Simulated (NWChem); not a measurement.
|  | SMILES | formula | geometry optimised at |
|---|---|---|---|
| A | C[Si@@H](F)Cl | CH4ClFSi | PBE-D3(BJ)/def2-SVP |
| B | CO[Si]Br | CH3BrOSi, singlet | PBE-D3(BJ)/def2-SVP |
| C | C(F)(=C)C(F)=C | C4H4F2 | B3LYP/6-31G* (spherical d) |
| D | N[SiH](F)F | SiNH3F2 | PBE0/def2-SVP |

Question: Rank by dipole moment, lowest first, as NWChem gives it at PBE/pcseg-2. Flexible species stand in one conformer each, which need not be the lowest.

Answer: C (0.00 D), B (1.75 D), A (2.27 D), D (2.74 D)
